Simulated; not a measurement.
Task: Name a neutral molecule of B, C, O, Si and H with HOMO–LUMO gap (PBE0/def2-TZVPP) between 6.25 and 6.55 eV and LUMO energy (PBE0/def2-TZVPP) between -1.35 and -1.05 eV (PBE0-D4/def2-TZVP geometry).

Result: `C[SiH2]OB[SiH3]` (6.33 eV, -1.17 eV); `B1OC[SiH2]1` (6.46 eV, -1.10 eV); `BC(O)[SiH3]` (6.47 eV, -1.20 eV); `BC(O)[SiH2]C` (6.27 eV, -1.21 eV); `OCOB[SiH3]` (6.50 eV, -1.15 eV); `COB[SiH2][SiH3]` (6.39 eV, -1.17 eV). Other molecules can fit too; these were computed, each in one conformer that needn't be the lowest.

Wall times of runs on species here: PBE0-D4/def2-TZVP vibrational analysis (4 runs), 2.1 to 3.1 min each. They ran on 2 to 4 threads of Arm Neoverse V1 or Arm Neoverse V2. Shared hosts; development build.
